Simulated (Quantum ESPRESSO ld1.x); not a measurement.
All-electron atom: Rn III in [Hg] 6p4 (the NIST ground configuration).

Method: Dirac Kohn-Sham, LDA (Slater exchange, Gunnarsson-Lundqvist correlation), spin-unpolarised, spherical densities, point nucleus; open shells are shared between the two j in proportion to 2j + 1; computed with ld1.x of Quantum ESPRESSO 7.5.

Energy parts (eV):
total: -642454
kinetic: 762386
electron-nucleus: -1636678
Hartree: 243084
exchange-correlation: -11246

Orbitals (lengths in bohr, moments of r in powers of bohr; r(90%) holds 90 % of the orbital's charge):
| orbital | occ. | eigenvalue (eV) | <r^4> | r(90%) | small-component weight |
|---|---|---|---|---|---|
| 1s1/2 | 2 | -98401.2 | 2.784e-07 | 0.0277 | 1.09e-01 |
| 2s1/2 | 2 | -17918.8 | 0.00003907 | 0.0984 | 2.54e-02 |
| 2p1/2 | 2 | -17241.7 | 0.00002277 | 0.0858 | 2.55e-02 |
| 2p3/2 | 4 | -14492.9 | 0.00003894 | 0.0982 | 2.21e-02 |
| 3s1/2 | 2 | -4408.82 | 0.001401 | 0.240 | 8.60e-03 |
| 3p1/2 | 2 | -4101.86 | 0.001203 | 0.231 | 8.56e-03 |
| 3p3/2 | 4 | -3480.22 | 0.001782 | 0.255 | 7.56e-03 |
| 3d3/2 | 4 | -2981.80 | 0.001150 | 0.229 | 7.45e-03 |
| 3d5/2 | 6 | -2851.61 | 0.001291 | 0.236 | 7.19e-03 |
| 4s1/2 | 2 | -1065.60 | 0.02973 | 0.511 | 3.03e-03 |
| 4p1/2 | 2 | -930.503 | 0.03088 | 0.517 | 2.94e-03 |
| 4p3/2 | 4 | -773.978 | 0.04470 | 0.567 | 2.55e-03 |
| 4d3/2 | 4 | -555.353 | 0.04940 | 0.584 | 2.34e-03 |
| 4d5/2 | 6 | -526.199 | 0.05495 | 0.599 | 2.25e-03 |
| 4f5/2 | 6 | -240.484 | 0.07012 | 0.635 | 1.90e-03 |
| 4f7/2 | 8 | -233.437 | 0.07408 | 0.644 | 1.86e-03 |
| 5s1/2 | 2 | -221.369 | 0.6215 | 1.09 | 8.90e-04 |
| 5p1/2 | 2 | -172.284 | 0.7931 | 1.16 | 8.00e-04 |
| 5p3/2 | 4 | -139.274 | 1.184 | 1.28 | 6.73e-04 |
| 5d3/2 | 4 | -69.0052 | 2.553 | 1.56 | 4.86e-04 |
| 5d5/2 | 6 | -64.5321 | 2.913 | 1.61 | 4.58e-04 |
| 6s1/2 | 2 | -41.0436 | 19.26 | 2.58 | 1.83e-04 |
| 6p1/2 | 1.33333 | -28.7763 | 34.47 | 2.99 | 1.38e-04 |
| 6p3/2 | 2.66667 | -24.2961 | 53.22 | 3.34 | 1.11e-04 |

The highest occupied level is 6p3/2 at -24.296 eV. The density falls to 0.001 e/bohr^3 at r = 4.00 bohr.

Cost: the calculation behind this took 1.3 s of wall time on one thread (processor not recorded).
